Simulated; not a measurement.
Start from `CCc1cccc(C)c1` and change one atom or group to get `Cc1cccc(C(=O)O)c1`.

PBE0-D4/def2-TZVP geometries, multiplicity 1. Each molecule was computed in one conformer, which needn't be the lowest.

```tsv
property	`CCc1cccc(C)c1`
size of the dipole moment (PBE/def2-TZVPP) / D	0.37
LUMO energy (PBE0/def2-TZVPP) / eV	-0.07
LUMO energy (PBE/def2-TZVPP) / eV	-0.98
size of the dipole moment (ωB97M-V/def2-TZVPP) / D	0.36
HOMO energy (PBE0/def2-TZVPP) / eV	-6.77
LUMO energy (B3LYP/def2-TZVPP) / eV	-0.27
```

Question: What does the change do to each property? (Best estimate.)

Answer: Computed: 
```json
{"property": "size of the dipole moment (PBE/def2-TZVPP) / D", "`Cc1cccc(C(=O)O)c1`": "2.44", "shift": "2.07"}
{"property": "LUMO energy (PBE0/def2-TZVPP) / eV", "`Cc1cccc(C(=O)O)c1`": "-1.41", "shift": "-1.34"}
{"property": "LUMO energy (PBE/def2-TZVPP) / eV", "`Cc1cccc(C(=O)O)c1`": "-2.27", "shift": "-1.29"}
{"property": "size of the dipole moment (ωB97M-V/def2-TZVPP) / D", "`Cc1cccc(C(=O)O)c1`": "2.45", "shift": "2.09"}
{"property": "HOMO energy (PBE0/def2-TZVPP) / eV", "`Cc1cccc(C(=O)O)c1`": "-7.30", "shift": "-0.53"}
{"property": "LUMO energy (B3LYP/def2-TZVPP) / eV", "`Cc1cccc(C(=O)O)c1`": "-1.60", "shift": "-1.33"}
```

With PBE0 the HOMO falls by 0.53 eV and the LUMO falls by 1.34 eV, so the gap narrows by about 0.81 eV. PBE moves the HOMO by -0.50 eV and ωB97M-V by -0.52 eV. Dipoles are sizes alone; their direction can turn.

Positive LUMOs are unbound, so they and the gaps depend on the basis.

B3LYP here is the variant with VWN-RPA as its local correlation; programs differ in this.

Wall-clock times of runs on species here (18 to 21 atoms): PBE0-D4/def2-TZVPP single point (2 runs), 2.3 to 2.5 s each; B97M-V/def2-TZVPP single point (2 runs), 3.1 to 3.9 s each; wB97M-V/def2-TZVPP single point (2 runs), 4.3 to 6 s each; PBE0-D4/def2-TZVP relaxation (2 runs), 9.5 to 12 s each. They ran on one NVIDIA H100 GPU, with 2 threads of AMD EPYC 7R13. The hosts and some GPUs were shared with other jobs. The program was a development build.
